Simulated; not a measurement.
Species: Rh I. Configuration: [Kr] 4d8 5s1. Calculated with a radial shooting solver on a logarithmic mesh with Libxc functionals: Dirac Kohn-Sham, BLYP, spin-unpolarised, spherical densities, point nucleus; open shells are shared between the two j in proportion to 2j + 1.

X-ray form factor f0, the Fourier transform of the density (f0(0) = 45):

sin(theta)/lambda (1/angstrom)  f0 (electrons)
0.05                                    44.093
0.1                                     41.816
0.15                                    38.953
0.2                                     36.012
0.25                                    33.218
0.3                                     30.667
0.4                                     26.411
0.5                                     23.217
0.6                                     20.824
0.8                                     17.313
1                                       14.428
1.25                                    11.298
1.5                                      8.903
2                                        6.281

The calculation behind this took 0.15 s of wall time on one thread (processor not recorded).
